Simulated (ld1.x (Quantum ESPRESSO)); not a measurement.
**Reading a pseudo-wave (fermium)**

Columns: radius, all-electron u(r) and pseudo u(r) of the 6d shell (level -23.52 eV) of fermium in the configuration [Xe] 4f14 5d10 5f11 6s2 6p6 6d0 7s0 7p0; PBE, scalar-relativistic, TM scheme, ld1.x (Quantum ESPRESSO) 7.5.

| r (bohr) | all-electron | pseudo |
| --- | --- | --- |
| 0.145 | -0.0250 | -0.0015 |
| 0.290 | -0.1644 | -0.0120 |
| 0.435 | 0.1739 | -0.0386 |
| 0.580 | 0.3303 | -0.0858 |
| 0.725 | 0.2450 | -0.1543 |
| 0.870 | 0.0463 | -0.2409 |
| 1.015 | -0.1695 | -0.3389 |
| 1.160 | -0.3582 | -0.4397 |
| 1.305 | -0.5056 | -0.5342 |
| 1.450 | -0.6118 | -0.6145 |
| 1.595 | -0.6815 | -0.6754 |
| 1.740 | -0.7211 | -0.7145 |
| 1.885 | -0.7369 | -0.7326 |
| 2.030 | -0.7343 | -0.7323 |
| 2.175 | -0.7180 | -0.7174 |
| 2.320 | -0.6920 | -0.6919 |
| 2.465 | -0.6592 | -0.6592 |
| 2.610 | -0.6220 | -0.6220 |
| 2.755 | -0.5822 | -0.5822 |
| 2.900 | -0.5410 | -0.5410 |
| 3.045 | -0.4994 | -0.4994 |
| 3.190 | -0.4583 | -0.4583 |
| 3.335 | -0.4183 | -0.4183 |
| 3.480 | -0.3798 | -0.3798 |
| 3.625 | -0.3433 | -0.3433 |
| 3.770 | -0.3090 | -0.3090 |

(1) How many radial nodes do the two functions have?

(2) At about which radius was the pseudo-wave matched?

(3) Where does each function peak?

(4) Is the pseudo-wave norm-conserving?

Answers

(1) The all-electron 6d function has n − l − 1 = 3 (the table is too coarse to show those close to the nucleus); the pseudo-wave has 0, since the states of the same l below it are removed with the core.

(2) 2.65 bohr. The columns agree to 0.0005 from 2.32 bohr on; several derivatives are matched, so the curves merge somewhat inside the radius.

(3) Outermost all-electron maximum near 1.89 bohr, pseudo maximum near 1.89 bohr (to the table’s step).

(4) Yes: the TM scheme keeps the norm inside the radius equal to the all-electron one, which fixes the energy derivative of the logarithmic derivative at the level.

Timing: the run behind this took 2.9 s of wall time on one thread (processor not recorded).
